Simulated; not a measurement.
Cost and result up the ladder for Cu(pzH)(SMe) (C₄H₇CuN₂S) (15 atoms). Charge 0, multiplicity 1. Geometry: r2SCAN-D4/def2-SVP.

```xyz
15

C    -1.262    1.172   -0.452
C    -1.339    2.515   -0.865
C    -0.083    3.044   -0.607
C     0.652   -3.784    0.646
Cu    0.682   -0.706    0.694
N    -0.039    0.894    0.028
N     0.658    2.042   -0.076
S     1.597   -2.451    1.486
H    -2.023    0.394   -0.470
H    -2.195    3.033   -1.292
H     0.333    4.039   -0.756
H     1.626    2.060    0.226
H    -0.418   -3.765    0.908
H     1.062   -4.750    0.980
H     0.748   -3.737   -0.450
```

The program on 4 threads of Arm Neoverse V2 on a shared host. Times are rough, and most runs start from the orbitals of an earlier one. PBE0-D4/def2-TZVP serves as the yardstick here, not as an exact answer. Differences are given only for rows in sets of like size (and for xTB, whose basis is part of the method), since another set adds its own error. Binding counts from free atoms at the same level (C triplet, Cu doublet, N quartet, S triplet, H doublet; other spins of the atoms weren't run), without zero-point energy or a counterpoise term.

LC-ωPBE has ω = 0.4 bohr⁻¹. HSE06 is defined as in plane-wave codes, on full-range PBE exchange. Correlated methods freeze 20 core orbitals. No other spin state of charge 0 was run. Another isomer (singlet) lies 0.12 eV lower at PBE0-D4/def2-TZVP; other spin states weren't run for this one.

Correlated methods converge slowly with the basis.

| level | functions | binding energy per atom (eV) | difference from PBE0-D4/def2-TZVP (eV) | remarks |
| --- | --- | --- | --- | --- |
| MP2/def2-TZVP | 310 | 4.05 | -0.10 | test for broken spin undecided |
| r2SCAN-D4/def2-TZVP | 310 | 4.14 | -0.01 | – |
| PBE-D4/def2-SVP | 168 | 4.35 | – | – |
| HSE06-D4/def2-TZVP | 310 | 4.16 | 0.00 | – |
| PBE-D4/def2-TZVP (with forces) | 310 | 4.28 | 0.13 | – |
| LC-ωPBE/def2-TZVP | 310 | 4.11 | -0.04 | – |
| PBE0-D4/def2-TZVP | 310 | 4.15 | 0.00 | – |
| PBE0-D4/def2-SVP | 168 | 4.22 | – | – |

(1) Estimate how long each takes.

## Answers

(1) PBE-D4/def2-SVP 2.1 s; PBE0-D4/def2-SVP 3 s; PBE-D4/def2-TZVP (with forces) 5.5 s; LC-ωPBE/def2-TZVP 5.5 s; HSE06-D4/def2-TZVP 8 s; MP2/def2-TZVP 8.5 s; r2SCAN-D4/def2-TZVP 9 s; PBE0-D4/def2-TZVP 9 s. On shared hardware such times vary by a factor of up to 3.
